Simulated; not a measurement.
Results of a calculation; reference values are marked as such.
Neutral gadolinium, 64 electrons, occupied as [Kr] 4d10 4f7 5s2 5p4 5d1 6s2 6p2 (not the ground configuration). Level of theory: scalar-relativistic Kohn-Sham, AM05, spin-polarised, spherical densities, finite nucleus; open shells are filled with parallel spins first (spin-orbit coupling, left out, can overturn this in heavy ions); Fermi nuclear charge, rms radius 5.1569 fm (a radial shooting solver on a logarithmic mesh with Libxc functionals).

Normalised radial functions P(r) = r R(r), r in bohr:

r,6p up
0.001462,0.0006
0.001981,0.0011
0.002706,0.0018
0.003697,0.0031
0.005051,0.0053
0.006845,0.0087
0.009352,0.0142
0.01278,0.0227
0.01745,0.0349
0.02365,0.0501
0.03232,0.0663
0.04415,0.0762
0.06031,0.0675
0.08174,0.0291
0.1117,-0.0387
0.1526,-0.1007
0.2084,-0.0938
0.2825,0.0091
0.3859,0.1379
0.5272,0.1383
0.7202,-0.0390
0.9839,-0.2358
1.333,-0.2357
1.822,0.0183
2.489,0.3578
3.4,0.5516
4.608,0.4956
6.295,0.2833
8.6,0.1030
11.75,0.0226

6p up: eigenvalue -3.512 eV, 4 radial nodes at r = 0.0945, 0.277, 0.682, 1.79 bohr, <r> = 4.24 bohr, 90 % of the charge inside 6.20 bohr.

Timing: the calculation behind this needed 0.25 s (wall time) on one thread (processor not recorded).
